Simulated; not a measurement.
Born–Oppenheimer molecular dynamics of CH$_{8}$AlNO$_{2}$ (13 atoms, charge 0, multiplicity 1). It starts at the highest image of a converged band. Of that band: Neighbouring images differ by up to 1.4 eV, so the band resolves the path poorly. A vibrational analysis at the climbing image gives one clearly imaginary mode, 1312i cm⁻¹: a first-order saddle point.

Level of theory: RKS BHLYP-D4/def2-SVP.

```
ensemble                      : NVE (velocity Verlet)
time step                     : 0.5 fs
steps asked                   : 200
starting velocities drawn for : 100 K
seed                          : 2993
```

First frame:

```xyz
13
Properties=species:S:1:pos:R:3
Al 0.100 0.790 -0.689
N -0.014 -0.111 0.940
C -0.411 -1.498 1.089
O -0.184 -0.245 -1.997
O -0.325 2.425 -0.582
H 1.298 0.189 0.502
H 1.851 0.612 -0.206
H -0.246 0.448 1.751
H -0.086 -2.066 0.214
H 0.035 -1.958 1.977
H -1.499 -1.614 1.161
H -0.230 -0.087 -2.930
H -0.289 3.116 -1.230
```

Q: How far do the bonds stretch over the last three quarters of this one trajectory? (Pairs bonded in most of those frames.)

A: 
| bond | mean (Å) | spread (Å) | shortest | longest |
| --- | --- | --- | --- | --- |
| Al1–N2 | 1.756 | 0.017 | 1.71 | 1.78 |
| Al1–O4 | 1.686 | 0.028 | 1.64 | 1.73 |
| Al1–O5 | 1.687 | 0.021 | 1.65 | 1.72 |
| N2–C3 | 1.451 | 0.020 | 1.42 | 1.48 |
| N2–H8 | 1.007 | 0.002 | 1.00 | 1.01 |
| C3–H9 | 1.095 | 0.005 | 1.09 | 1.10 |
| C3–H10 | 1.096 | 0.003 | 1.09 | 1.10 |
| C3–H11 | 1.100 | 0.003 | 1.09 | 1.11 |
| O4–H12 | 0.947 | 0.004 | 0.94 | 0.96 |
| O5–H13 | 0.948 | 0.002 | 0.94 | 0.95 |
| H6–H7 | 0.754 | 0.009 | 0.74 | 0.77 |

Mean temperature of the second half: 457 K. The conserved energy stayed within 0.03 meV per atom of its start (net change 0.013 meV per atom), so the integration is sound. The system heated up, since it started high on the potential surface and ran downhill. A run of 0.1 ps of so small a system gives no equilibrium averages. The orbitals stay closed-shell, which can raise the energy where a bond breaks towards radicals; this wasn't checked here.

Time of the run: 8.4 min on 2 threads of Intel(R) Xeon(R) Platinum 8375C CPU @ 2.90GHz (Ice Lake), with other jobs on the host, peak memory 0.28 GiB.
